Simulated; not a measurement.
V(OiPr)(OMe)3 (C₆H₁₆O₄V). The state is a doublet with charge 0. Geometry PBE-D4/def2-SVP; atoms count from 1.

```xyz
27

C    -1.9232    1.1555    0.2347
C    -1.3225    2.3921    0.9049
C    -2.3698    0.0958    1.2452
C     2.2960   -0.7356    1.7629
C     2.0824    1.1080   -2.1237
C    -0.3634   -2.9566   -1.4080
O    -0.9831    0.6112   -0.6941
O     1.2712    0.0093    1.1450
O     1.6374   -0.1518   -1.6742
O    -0.0723   -2.1254   -0.3090
V     0.4395   -0.4167   -0.3789
H    -2.8070    1.4641   -0.3732
H    -0.4267    2.1052    1.4945
H    -2.0545    2.8730    1.5852
H    -1.0154    3.1359    0.1427
H    -2.7554   -0.8047    0.7272
H    -1.5164   -0.2102    1.8870
H    -3.1699    0.4908    1.9036
H     2.0236   -1.8125    1.8570
H     2.4827   -0.3335    2.7835
H     3.2488   -0.6694    1.1876
H     1.2291    1.7881   -2.3527
H     2.6839    0.9795   -3.0508
H     2.7272    1.6063   -1.3626
H    -1.4352   -2.8702   -1.7019
H    -0.1702   -4.0180   -1.1345
H     0.2631   -2.7101   -2.2972
```

Single mean-field runs in def2-TZVP are fitted with def2-universal-jkfit.

(1) Estimate the Mulliken populations from the PBE0/def2-TZVP orbitals of the program.

(2) Where does the spin sit?

(3) And the Mayer bond orders between heavy atoms (over 0.3)?

Results:

(1) 
| atom | charge (e) | spin (α − β) | d electrons |
| --- | --- | --- | --- |
| C1 | 0.12 | 0.01 | – |
| C2 | -0.39 | 0.00 | – |
| C3 | -0.36 | 0.00 | – |
| C4 | -0.20 | 0.01 | – |
| C5 | -0.20 | 0.01 | – |
| C6 | -0.20 | 0.01 | – |
| O7 | -0.52 | -0.03 | – |
| O8 | -0.52 | -0.03 | – |
| O9 | -0.51 | -0.03 | – |
| O10 | -0.52 | -0.03 | – |
| V11 | 1.29 | 1.08 | 3.13 |
| H12 | 0.08 | 0.00 | – |
| H13 | 0.14 | 0.00 | – |
| H14 | 0.12 | 0.00 | – |
| H15 | 0.12 | 0.00 | – |
| H16 | 0.13 | 0.00 | – |
| H17 | 0.13 | 0.00 | – |
| H18 | 0.12 | 0.00 | – |
| H19 | 0.13 | 0.00 | – |
| H20 | 0.13 | 0.00 | – |
| H21 | 0.12 | 0.00 | – |
| H22 | 0.13 | 0.00 | – |
| H23 | 0.13 | 0.00 | – |
| H24 | 0.12 | 0.00 | – |
| H25 | 0.12 | 0.00 | – |
| H26 | 0.13 | 0.00 | – |
| H27 | 0.13 | 0.00 | – |
Mulliken values depend strongly on the basis.

(2) Summed by element: C 0.04, O -0.11, V 1.08, H -0.01, of 1 unpaired in all. Largest on single atoms: V11 1.08, O9 -0.03, O8 -0.03.

(3) O7–V11 1.01 (1.78 Å); O8–V11 0.99 (1.79 Å); O9–V11 1.01 (1.78 Å); O10–V11 1.00 (1.79 Å); C1–C2 0.99 (1.53 Å); C1–C3 0.99 (1.53 Å); C1–O7 0.95 (1.43 Å); C4–O8 0.97 (1.41 Å); C5–O9 0.96 (1.41 Å); C6–O10 0.97 (1.41 Å).
